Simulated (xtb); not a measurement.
H7Ge3, charge +3, singlet, geometry from GFN2-xTB of the parent state (a state made from the parent by changing its charge).

Input for xtb:
```
$ xtb mol.xyz --gfn 0 --chrg 3 --uhf 0 --json

# file mol.xyz
10

Ge     2.10517554     0.54051436    -0.10919546
Ge    -0.00563252    -0.83524461    -0.31411697
Ge    -2.08063601     0.28223317     0.41586544
H      3.14162092     0.62685163     1.04993903
H      2.73953943     1.57426415    -1.08683045
H      0.23661917    -1.17295556    -1.78334654
H      0.57347034    -2.02605648     0.44626259
H     -3.15341794    -0.74232271     0.24126009
H     -2.26261313     1.47000286    -0.47692958
H     -1.88024295     0.67012238     1.84794890
```

Estimate the HOMO-LUMO gap that xtb with GFN0-xTB returns for this input.

0.56 eV

Predict the partial charges in atom order from GFN0-xTB.

Ge1 0.60, Ge2 0.53, Ge3 0.60, H4 0.23, H5 0.23, H6 0.15, H7 0.15, H8 0.19, H9 0.16, H10 0.16

Predict the total energy from GFN0-xTB.

-4.279291 Ha
